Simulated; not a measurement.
Calculated with an electronic-structure code (gas phase, PBE0-D4/def2-TZVP geometries, no zero-point term in ΔE). CCSD(T)/CBS adds triple-zeta CCSD(T) − MP2 to the extrapolated MP2 energy (def2 sets, frozen cores). This one scheme is used for every species. Functionals use def2-TZVPP. B3LYP here is the variant with VWN-RPA as its local correlation; programs differ in this. For Se outer-core shells are correlated without core-valence functions, which leaves a few kJ/mol of doubt a bond. Scalar relativity is left out up to krypton. One conformer a species, not always the lowest.

Consider the ligand exchange at the Se–C bond: `C/C(O)=C\[SeH]` + PH₃ → `P[SeH]` + `C=C(C)O`.

`C/C(O)=C\[SeH]`:

Z-matrix (Å, degrees):
```
C
C 1 1.487
H 1 1.096 2 110.0
H 1 1.095 2 110.4 3 118.9
H 1 1.088 2 111.1 3 -120.4
O 2 1.360 1 115.4 3 -55.8
C 2 1.335 1 127.2 3 124.5
H 6 0.961 2 109.4 1 2.0
Se 7 1.894 2 123.8 1 5.4
H 7 1.083 2 118.8 1 179.5
H 9 1.474 7 96.7 2 -110.6
```

PH₃:

Z-matrix (Å, degrees):
```
P
H 1 1.420
H 1 1.420 2 93.1
H 1 1.420 2 93.1 3 93.3
```

`P[SeH]`:

Cartesian coordinates in Å:
```
P 0.803 -0.164 0.254
Se -1.269 0.125 -0.607
H 0.393 -0.431 1.586
H 1.060 1.205 0.530
H -0.987 -0.736 -1.763
```

`C=C(C)O`:

Z-matrix (Å, degrees):
```
C
C 1 1.487
H 1 1.093 2 110.2
H 1 1.093 2 110.1 3 118.1
H 1 1.088 2 111.0 3 -121.0
O 2 1.359 1 110.9 3 -59.0
C 2 1.331 1 125.2 3 121.0
H 6 0.962 2 109.0 1 -180.0
H 7 1.085 2 121.8 1 180.0
H 7 1.080 2 120.4 1 -0.1
```

| level | ΔE (kJ/mol) |
| --- | --- |
| PBE-D4 | -65.7 |
| B3LYP | -71.9 |
| MP2/def2-TZVPP | -58.9 |
| SCS-MP2/def2-TZVPP | -60.0 |
| CCSD/def2-TZVPP | -61.3 |
| CCSD(T)/def2-TZVPP | -59.0 |
| HF/def2-QZVPP | -76.7 |
| CCSD/CBS(def2) | -67.8 |

Task: What does CCSD(T)/CBS give? (An estimate is asked.)

Result: the program gave: -65.5 kJ/mol. The listed levels differ from it by -0.2, -6.4, 6.6, 5.5, 4.2, 6.5, -11.2, -2.3 kJ/mol.

Largest T1 diagnostic among the species: 0.013.

The D4 term adds +4.4 kJ/mol with B3LYP and +2.6 kJ/mol with PBE0; it sums over pairs of atoms, weighted by their polarisabilities, and B3LYP, whose exchange is more repulsive, gets the larger term. In def2-TZVPP, CCSD(T) changes the Hartree–Fock value by +17.2 kJ/mol (the triples alone add +2.3 kJ/mol) and MP2 changes it by +17.3 kJ/mol.

CCSD(T)/CBS has its own doubt, a few kJ/mol and more with outer-core shells, so smaller differences from it don't rank the levels.

Wall times of runs on species here (4 to 11 atoms): PBE0-D4/def2-TZVPP single point (4 runs), 0.65 to 3.7 s each on 2 to 4 threads; PBE-D4/def2-TZVPP single point (4 runs), 0.7 to 3.1 s each on 2 to 4 threads; CCSD(T)/def2-QZVPP single point, 10 s on 2 threads; PBE0-D4/def2-TZVP relaxation (4 runs), 2.5 to 41 s each on 2 to 4 threads; CCSD(T)/def2-TZVPP single point (4 runs), 1 s to 5.2 min each on 2 to 4 threads; PBE0-D4/def2-TZVP vibrational analysis (3 runs), 8.5 to 61 s each on 2 to 4 threads. They ran on Arm Neoverse V1 or Intel Xeon Platinum 8259CL (where recorded). Some hosts were shared, and the program was a development build.
